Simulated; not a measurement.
Task: Coherent X-ray form factor from a spherical all-electron density. Method: Dirac Kohn-Sham, LDA (Slater exchange, VWN5 correlation), spin-unpolarised, spherical densities, finite nucleus; Fermi nuclear charge, rms radius of each element as measured or else 0.836 A^(1/3) + 0.57 fm; computed with a radial shooting solver on a logarithmic mesh with Libxc functionals.

sin(theta)/lambda (1/angstrom)  f0 (electrons)
0.05                                   100.761
0.1                                     97.518
0.15                                    93.193
0.2                                     88.454
0.25                                    83.623
0.3                                     78.870
0.4                                     70.070
0.5                                     62.609
0.6                                     56.482
0.8                                     47.234
1                                       40.573
1.25                                    34.306
1.5                                     29.290
2                                       21.527

The species is in the configuration that NIST lists as its ground one. Which atom or ion scatters so?

Result: The lawrencium ion Lr+, [Rn] 5f14 7s2. Extrapolating in s^2 from the first two rows gives f0(0) = 101.8, near the electron count 102; among species with that count, the fall with angle is slower the higher Z, and the table is that of Z = 103; from so few rows the species is fixed only to a neighbour or two.

The run behind this took 0.29 s on one thread (processor not recorded).
